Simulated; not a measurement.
All-electron atom: the plutonium ion Pu64+ in [Ar] 3d10 4s2. Method: Dirac Kohn-Sham, PBE, spin-unpolarised, spherical densities, finite nucleus; Fermi nuclear charge, rms radius 5.8948 fm; computed with a radial shooting solver on a logarithmic mesh with Libxc functionals. Some entries of the table are withheld. Estimate them.

orbital  occ.  eigenvalue (eV)  r(max) (bohr)  <r> (bohr)
1s1/2       2        -125971.5       0.007817     0.01323
2s1/2       2        -26965.08        0.04694         (1)
2p1/2       2        -26211.51        0.03326     0.04402
2p3/2       4        -21927.79        0.04242     0.05445
3s1/2       2        -9631.679         0.1314      0.1399
3p1/2       2        -9295.386         0.1213         (2)
3p3/2       4        -8257.266         0.1387         (3)
3d3/2       4        -7740.525         0.1061      0.1273
3d5/2       6        -7528.136         0.1107      0.1324
4s1/2       2        -4789.654         0.2750      0.2757
4p1/2       0        -4641.252         0.2685      0.2698
4p3/2       0        -4273.398         0.2950      0.2941
5s1/2       0        -2864.033         0.4785      0.4581

Answer. 
(1) 2s1/2 <r> (bohr): 0.05458
(2) 3p1/2 <r> (bohr): 0.1309
(3) 3p3/2 <r> (bohr): 0.1483

The calculation behind this needed 0.07 s of wall time on one thread (processor not recorded).
